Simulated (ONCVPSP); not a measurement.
## Building the ONCV potential for mendelevium (PBE, scalar-relativistic).

ONCVPSP 4.0.1 was run on this input:

```
# ATOM AND REFERENCE CONFIGURATION
# atsym  z   nc   nv     iexc    psfile
  Md 101.00   12    5        4      upf
#
#   n    l    f
    1    0    2.00
    2    0    2.00
    2    1    6.00
    3    0    2.00
    3    1    6.00
    3    2   10.00
    4    0    2.00
    4    1    6.00
    4    2   10.00
    4    3   14.00
    5    0    2.00
    5    1    6.00
    5    2   10.00
    5    3   13.00
    6    0    2.00
    6    1    6.00
    7    0    1.50
#
# PSEUDOPOTENTIAL AND OPTIMIZATION
# lmax
    3
#
#   l,   rc,      ep,       ncon, nbas, qcut
    0    2.25    0.00    4    8    7.10
    1    2.10    0.00    4    7    6.00
    2    0.85    0.00    4    8   10.00
    3    0.90    0.00    4    7   13.10
#
# LOCAL POTENTIAL
# lloc, lpopt,  rc(5),   dvloc0
    4    5    0.60   -1.00
#
# VANDERBILT-KLEINMAN-BYLANDER PROJECTORs
# l, nproj, debl
    0    2    1.50
    1    3    2.90
    2    1    0.90
    3    2    2.40
#
# MODEL CORE CHARGE
# icmod, fcfact, rcfact
    3    5.75    1.70
#
# LOG DERIVATIVE ANALYSIS
# epsh1, epsh2, depsh
   -7.00    5.00    0.04
#
# OUTPUT GRID
# rlmax, drl
    6.00    0.01
#
# TEST CONFIGURATIONS
# ncnf
    4
# nvcnf
#   n    l    f
    5
    5    2   10.00
    5    3   13.00
    6    0    2.00
    6    1    6.00
    7    0    2.00
#
    5
    5    2   10.00
    5    3   13.00
    6    0    2.00
    6    1    6.00
    7    0    1.00
#
    5
    5    2   10.00
    5    3   13.00
    6    0    2.00
    6    1    6.00
    7    0    0.00
#
    6
    5    2   10.00
    5    3   13.00
    6    0    2.00
    6    1    6.00
    7    0    0.00
    7    1    1.00
#
```

Command:

```bash
oncvpsp.x < Md.dat > Md.out
```

Output (shortened: citation, most of the input echo, consistency checks and plot data are left out):

```
ONCVPSP  (Optimized Norm-Conservinng Vanderbilt PSeudopotential)
scalar-relativistic version 4.0.1

#   n    l    f        energy (Ha)
    1    0    2.00    -5.3909791E+03
    2    0    2.00    -1.0460175E+03
    2    1    6.00    -8.3412491E+02
    3    0    2.00    -2.7169735E+02
    3    1    6.00    -2.1419495E+02
    3    2   10.00    -1.7194207E+02
    4    0    2.00    -7.2849511E+01
    4    1    6.00    -5.4176624E+01
    4    2   10.00    -3.8073753E+01
    4    3   14.00    -2.1893313E+01
    5    0    2.00    -1.6852873E+01
    5    1    6.00    -1.0858162E+01
    5    2   10.00    -5.3212761E+00
    5    3   13.00    -3.1949527E-01
    6    0    2.00    -2.4011642E+00
    6    1    6.00    -1.0502240E+00
    7    0    1.50    -2.4917805E-01

Reference configufation results
  iterations    33
  all-electron total energy (Ha)   -3.56539028D+04

Begin loop to  construct optimized pseudo wave functions
and semi-local pseudopoentials for all angular momenta

Calculating optimized projector #   1

 for l=   0

    Fraction of norm inside rc  0.983989
    Optimizing pswf for qcut=   7.10 a_B^-1,  ecut=  25.19 Ha
    Residual kinetic energy error=  1.34D-08 Ha

    Energy error per electron        Cutoff
         Ha          eV             Ha
         0.01000     0.27211       10.01
         0.00100     0.02721       13.78
         0.00010     0.00272       16.79
         0.00001     0.00027       19.24

Calculating optimized projector #   2

 for l=   0

    Fraction of norm inside rc  0.109852
    Optimizing pswf for qcut=   7.10 a_B^-1,  ecut=  25.19 Ha
    Residual kinetic energy error=  1.18D-08 Ha

    Energy error per electron        Cutoff
         Ha          eV             Ha
         0.01000     0.27211        7.67
         0.00100     0.02721       12.89
         0.00010     0.00272       16.47
         0.00001     0.00027       19.32

   Wellstate for l =  1  n =  8
     eigenvalue =   1.8498
     asymptotic potential =   2.3498
     half-point radius =  3.6630

   Wellstate for l =  1  n =  9
     eigenvalue =   4.7498
     asymptotic potential =   5.2498
     half-point radius =  3.3810

Calculating optimized projector #   1

 for l=   1

    Fraction of norm inside rc  0.842191
    Optimizing pswf for qcut=   5.99 a_B^-1,  ecut=  17.96 Ha
    Residual kinetic energy error=  8.44D-06 Ha

    Energy error per electron        Cutoff
         Ha          eV             Ha
         0.01000     0.27211        5.35
         0.00100     0.02721       12.29
         0.00010     0.00272       15.31
         0.00001     0.00027       17.77

Calculating optimized projector #   2

 for l=   1

    Fraction of norm inside rc  0.132412
    Optimizing pswf for qcut=   5.99 a_B^-1,  ecut=  17.96 Ha
    Residual kinetic energy error=  1.17D-04 Ha

    Energy error per electron        Cutoff
         Ha          eV             Ha
         0.01000     0.27211        7.60
         0.00100     0.02721       14.45
         0.00010     0.00272       18.83
         0.00001     0.00027       40.55

Calculating optimized projector #   3

 for l=   1

    Fraction of norm inside rc  0.131674
    Optimizing pswf for qcut=   5.99 a_B^-1,  ecut=  17.96 Ha
    Residual kinetic energy error=  5.71D-04 Ha

    Energy error per electron        Cutoff
         Ha          eV             Ha
         0.01000     0.27211       13.32
         0.00100     0.02721       16.96
         0.00010     0.00272       30.82
         0.00001     0.00027       47.87

Calculating optimized projector #   1

 for l=   2

    Fraction of norm inside rc  0.713338
    Optimizing pswf for qcut=  10.00 a_B^-1,  ecut=  50.00 Ha
    Residual kinetic energy error=  8.02D-03 Ha

    Energy error per electron        Cutoff
         Ha          eV             Ha
         0.01000     0.27211       49.05
         0.00100     0.02721       81.44
         0.00010     0.00272      185.95
         0.00001     0.00027      318.65

   Wellstate for l =  3  n =  6
     eigenvalue =   2.0805
     asymptotic potential =   2.5805
     half-point radius =  2.3265

Calculating optimized projector #   1

 for l=   3

    Fraction of norm inside rc  0.424557
    Optimizing pswf for qcut=  13.09 a_B^-1,  ecut=  85.61 Ha
    Residual kinetic energy error=  2.87D-03 Ha

    Energy error per electron        Cutoff
         Ha          eV             Ha
         0.01000     0.27211       75.64
         0.00100     0.02721      128.66
         0.00010     0.00272      237.57
         0.00001     0.00027      276.71

Calculating optimized projector #   2

 for l=   3

    Fraction of norm inside rc  0.090680
    Optimizing pswf for qcut=  13.09 a_B^-1,  ecut=  85.61 Ha
    Residual kinetic energy error=  1.43D-03 Ha

    Energy error per electron        Cutoff
         Ha          eV             Ha
         0.01000     0.27211       70.27
         0.00100     0.02721       88.25
         0.00010     0.00272      141.61
         0.00001     0.00027      236.35

Construct Vanderbilt / Kleinmman-Bylander projectors

B matrix Hermiticity error, ll=   0
   1   2    2.6950E-04

  Orthonormal projector coefficients  3.5115E+01  3.3158E+00

B matrix Hermiticity error, ll=   1
   1   2   -3.8418E-04
   1   3    6.6097E-04
   2   3    2.6649E-04

  Orthonormal projector coefficients  3.2638E+01  3.9437E+00  6.4527E-01

B matrix Hermiticity error, ll=   3
   1   2    7.1313E-04

  Orthonormal projector coefficients  1.6761E+01  9.1173E+00

Model core correction analysis
  based on d2Exc/dn_idn_j

d2excae - all-electron derivatives

   -2.539868D-02   -1.603615D-02   -7.939109D-03   -3.639674D-03
   -5.748777D-04
   -1.603619D-02   -1.535660D-02   -1.426836D-02   -1.022639D-02
   -1.899436D-03
   -7.939048D-03   -1.426824D-02   -2.139029D-02   -1.649963D-02
   -1.320473D-03
   -3.639647D-03   -1.022625D-02   -1.649957D-02   -1.952135D-02
   -4.057333D-03
   -5.748774D-04   -1.898936D-03   -1.320068D-03   -4.055363D-03
   -3.031379D-02

d2excps - pseudofunction derivatives with no core correction

   -3.605604D-02   -2.104149D-02   -1.496328D-02   -5.587488D-03
   -1.069557D-03
   -2.104164D-02   -1.797959D-02   -1.648420D-02   -1.170725D-02
   -2.029181D-03
   -1.496344D-02   -1.648416D-02   -1.810153D-02   -1.513658D-02
   -1.198612D-03
   -5.587498D-03   -1.170712D-02   -1.513648D-02   -1.868315D-02
   -4.055621D-03
   -1.069567D-03   -2.028681D-03   -1.198213D-03   -4.053651D-03
   -3.030560D-02

rms 2nd derivative error    3.503313E-03

rmatch, rhocmatch    0.5729   84.6358

Teter function model core charge with specified parameters

d2excps - pseudofunction derivatives with core correction

   -1.937725D-02   -1.285589D-02   -9.529544D-03   -4.237972D-03
   -6.301050D-04
   -1.285589D-02   -1.321877D-02   -1.331238D-02   -1.067351D-02
   -1.782357D-03
   -9.529529D-03   -1.331233D-02   -1.579213D-02   -1.428360D-02
   -1.026492D-03
   -4.237956D-03   -1.067338D-02   -1.428349D-02   -1.831221D-02
   -3.997582D-03
   -6.301039D-04   -1.781855D-03   -1.026082D-03   -3.995613D-03
   -3.029012D-02

rms 2nd derivative error    2.115620E-03

Pseudoatom total energy -488.936888

Diagnostic tests using Vanderbilt-Kleinman-Bylander pseudopotentials
  1 or more projectors used as specified by nproj input data

   l    rcore       rmatch      e in        delta e   norm test  slope test

   0   2.2545021   2.3229536  -2.4011642   0.0000030   1.0002553   1.0002392
   0   2.2545021   2.3229536  -0.2491781   0.0000011   1.0000230   1.0000172

   1   2.1109252   2.1750175  -1.0502240  -0.0000009   1.0001299   1.0001370
   1   2.1109252   2.1750175   1.8497760   0.0000418   1.0002831   1.0002831
   1   2.1109252   2.1750175   4.7497760   0.0000272   1.0004806   1.0004806

   2   0.8503149   0.8761323  -5.3212761  -0.0001733   0.9999847   1.0000771

   3   0.9027336   0.9301425  -0.3194953   0.0003005   1.0003536   1.0003671
   3   0.9027336   0.9301425   2.0805047   0.0002917   1.0008314   1.0008314

 Testing for bound ghosts
   n   l    E NL Schr. Eq   E Basis Diag.   E Cutoff

       0                      -49.240408     52.27  WARNING - GHOST(-)
       0                       -6.324208     52.27  WARNING - GHOST(-)
   1   0       -2.401161       -2.401088     52.27
   2   0       -0.249177       -0.235181     52.27

       1                      -25.098773     68.12  WARNING - GHOST(-)
   2   1       -1.050225       -1.050211     68.12

   3   2       -5.321449       -5.321227    357.77

   4   3       -0.319195       -0.285603    362.22

 Testing for highly-localized positive-energy ghosts
       l    <radius>/rc     E Basis Diag.   E Cutoff

       1        0.424485       10.002208     68.12  WARNING - GHOST(+)

Test configuration 0

   n   l     f        eae           eps        diff
   1   0  2.0000-5390.97914628
   2   0  2.0000-1046.01745347
   2   1  6.0000 -834.12491149
   3   0  2.0000 -271.69735346
   3   1  6.0000 -214.19494948
   3   2 10.0000 -171.94207292
   4   0  2.0000  -72.84951133
   4   1  6.0000  -54.17662399
   4   2 10.0000  -38.07375277
   4   3 14.0000  -21.89331259
   5   0  2.0000  -16.85287325
   5   1  6.0000  -10.85816206
   5   2 10.0000   -5.32127612   -5.32144939   -1.73D-04
   5   3 13.0000   -0.31949527   -0.31919481    3.00D-04
   6   0  2.0000   -2.40116423   -2.40116123    3.01D-06
   6   1  6.0000   -1.05022396   -1.05022488   -9.17D-07
   7   0  1.5000   -0.24917805   -0.24917700    1.05D-06

    Total energies and differences
      AE_ref= -3.56539028D+04  AE_tst= -3.56539028D+04  dif=  0.00D+00
      PS_ref= -4.88936888D+02  PS_tst= -4.88936888D+02  dif=  3.98D-13
      PSP excitation error= -3.98D-13

Test configuration 1

   n   l     f        eae           eps        diff
   1   0  2.0000-5390.85750574
   2   0  2.0000-1045.89618287
   2   1  6.0000 -834.00363976
   3   0  2.0000 -271.57640343
   3   1  6.0000 -214.07400269
   3   2 10.0000 -171.82111913
   4   0  2.0000  -72.72851340
   4   1  6.0000  -54.05561797
   4   2 10.0000  -37.95274994
   4   3 14.0000  -21.77234377
   5   0  2.0000  -16.73182361
   5   1  6.0000  -10.73702552
   5   2 10.0000   -5.19999247   -5.19999516   -2.69D-06
   5   3 13.0000   -0.19793463   -0.19757892    3.56D-04
   6   0  2.0000   -2.27891998   -2.27901995   -1.00D-04
   6   1  6.0000   -0.92818090   -0.92824900   -6.81D-05
   7   0  2.0000   -0.15017472   -0.15017683   -2.12D-06

    Total energies and differences
      AE_ref= -3.56539028D+04  AE_tst= -3.56540022D+04  dif= -9.94D-02
      PS_ref= -4.88936888D+02  PS_tst= -4.89036386D+02  dif= -9.95D-02
      PSP excitation error=  7.69D-05

Test configuration 2

   n   l     f        eae           eps        diff
   1   0  2.0000-5391.11243123
   2   0  2.0000-1046.15022150
   2   1  6.0000 -834.25767969
   3   0  2.0000 -271.82968120
   3   1  6.0000 -214.32727234
   3   2 10.0000 -172.07440531
   4   0  2.0000  -72.98190133
   4   1  6.0000  -54.30902385
   4   2 10.0000  -38.20614767
   4   3 14.0000  -22.02566137
   5   0  2.0000  -16.98532180
   5   1  6.0000  -10.99072172
   5   2 10.0000   -5.45402056   -5.45444330   -4.23D-04
   5   3 13.0000   -0.45249402   -0.45227225    2.22D-04
   6   0  2.0000   -2.53505276   -2.53492106    1.32D-04
   6   1  6.0000   -1.18354198   -1.18344766    9.43D-05
   7   0  1.0000   -0.35572857   -0.35572196    6.61D-06

    Total energies and differences
      AE_ref= -3.56539028D+04  AE_tst= -3.56537520D+04  dif=  1.51D-01
      PS_ref= -4.88936888D+02  PS_tst= -4.88785959D+02  dif=  1.51D-01
      PSP excitation error= -1.14D-04

Test configuration 3

   n   l     f        eae           eps        diff
   1   0  2.0000-5391.40813949
   2   0  2.0000-1046.44444750
   2   1  6.0000 -834.55190271
   3   0  2.0000 -272.12266908
   3   1  6.0000 -214.62024555
   3   2 10.0000 -172.36740523
   4   0  2.0000  -73.27505294
   4   1  6.0000  -54.60219918
   4   2 10.0000  -38.49930719
   4   3 14.0000  -22.31869314
   5   0  2.0000  -17.27859717
   5   1  6.0000  -11.28428234
   5   2 10.0000   -5.74804203   -5.74921115   -1.17D-03
   5   3 13.0000   -0.74677306   -0.74678599   -1.29D-05
   6   0  2.0000   -2.83158372   -2.83113923    4.44D-04
   6   1  6.0000   -1.47740290   -1.47703921    3.64D-04

    Total energies and differences
      AE_ref= -3.56539028D+04  AE_tst= -3.56532821D+04  dif=  6.21D-01
      PS_ref= -4.88936888D+02  PS_tst= -4.88315809D+02  dif=  6.21D-01
      PSP excitation error= -4.42D-04

Test configuration 4

   n   l     f        eae           eps        diff
   1   0  2.0000-5391.18121989
   2   0  2.0000-1046.21834435
   2   1  6.0000 -834.32577221
   3   0  2.0000 -271.89731250
   3   1  6.0000 -214.39489530
   3   2 10.0000 -172.14204194
   4   0  2.0000  -73.04969575
   4   1  6.0000  -54.37683285
   4   2 10.0000  -38.27395109
   4   3 14.0000  -22.09340300
   5   0  2.0000  -17.05327546
   5   1  6.0000  -11.05882237
   5   2 10.0000   -5.52236189   -5.52354036   -1.18D-03
   5   3 13.0000   -0.52114193   -0.52109747    4.45D-05
   6   0  2.0000   -2.60522225   -2.60486258    3.60D-04
   6   1  6.0000   -1.25221602   -1.25182914    3.87D-04
   7   1  1.0000   -0.22436127   -0.22434535    1.59D-05

    Total energies and differences
      AE_ref= -3.56539028D+04  AE_tst= -3.56535822D+04  dif=  3.21D-01
      PS_ref= -4.88936888D+02  PS_tst= -4.88616042D+02  dif=  3.21D-01
      PSP excitation error= -2.49D-04
```

Note: ghosts flagged at negative energy: s at -1339.9 eV, s at -172.1 eV, p at -683.0 eV; GHOST(+) flagged for p at 272.2 eV. A true bound ghost makes a file unfit for plane-wave use.

The run took about 7.1 s on one core of a shared server CPU.
